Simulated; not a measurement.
Input (RI-MP2/cc-pVQZ):
A basis named .json is the Basis Set Exchange file of that set.

Input:
```yaml
crystal:
  periodic: [false, false, false]
  atoms:
    - {symbol: C, position_ang: [0.23590132, 1.65404884, 0.29640781]}
    - {symbol: C, position_ang: [-1.03341660, 1.01180412, 0.74729723]}
    - {symbol: C, position_ang: [-1.59887062, -0.02579718, -0.24331466]}
    - {symbol: C, position_ang: [-0.97658772, -1.42451542, -0.14809893]}
    - {symbol: C, position_ang: [0.54336026, -1.47237580, 0.06642419]}
    - {symbol: C, position_ang: [1.35160007, -0.43609497, -0.72241246]}
    - {symbol: C, position_ang: [1.49319768, 0.91080502, 0.00481685]}
    - {symbol: H, position_ang: [0.30645341, 2.73283711, 0.36711952]}
    - {symbol: H, position_ang: [-0.90041842, 0.52325795, 1.72658684]}
    - {symbol: H, position_ang: [-1.77998118, 1.79241488, 0.90623098]}
    - {symbol: H, position_ang: [-2.67661825, -0.11862910, -0.08537284]}
    - {symbol: H, position_ang: [-1.47463180, 0.36881876, -1.25471064]}
    - {symbol: H, position_ang: [-1.45289825, -1.97410834, 0.66927458]}
    - {symbol: H, position_ang: [-1.22635699, -1.97042240, -1.06267583]}
    - {symbol: H, position_ang: [0.76761436, -1.34307707, 1.12994878]}
    - {symbol: H, position_ang: [0.88791836, -2.47812811, -0.18661538]}
    - {symbol: H, position_ang: [0.90911193, -0.28297345, -1.71129285]}
    - {symbol: H, position_ang: [2.35904155, -0.82328393, -0.89447666]}
    - {symbol: H, position_ang: [2.02346702, 0.70653837, 0.95276383]}
    - {symbol: H, position_ang: [2.16619174, 1.55950783, -0.56350024]}
basis:
  gaussian:
    orbitals: cc-pVQZ
    fitting: {mean_field: def2-universal-jkfit, correlation: cc-pVQZ-RIFIT.json}
magnetization: {spin_polarized: true, initial_magnetization: 1}
correlation: {method: mp2, electrons: outside_noble_gas}
```

Output:

```
Functional definition: HF
integrals: 2.98 GiB planned
759 factors; integrals over basis functions are off by at most 3.9e0 eV
2.52 GiB of device memory are held for the factors and their scratch space
mean field: 6.02 GiB planned
mean field evaluation 1: about -7414.2861 eV, gradient 3.3e1 eV
mean field evaluation 2: about -7419.4605 eV, gradient 1.5e1 eV
mean field evaluation 4: about -7420.8093 eV, gradient 8.8e-1 eV
mean field evaluation 8: about -7420.8228 eV, gradient 1.7e-6 eV
mean field -7420.82275648 eV, -272.7102062865 hartree, gradient 1.7e-6 eV, S^2 0.764702; 0 other end points of the search recorded, 0 dependent functions left out
7 core orbitals not correlated
1639 factors; their error is unknown
reference -7420.82275648 eV, -272.7102062865 hartree; 21, 20 occupied and 747, 748 virtual orbitals, 1639 factors
second order -34.08115652 eV of doubles, -0.00000000 eV of singles
Total energy: -7454.90391300 eV, -273.9626656874 hartree
```

It need not be the lowest isomer of its formula.
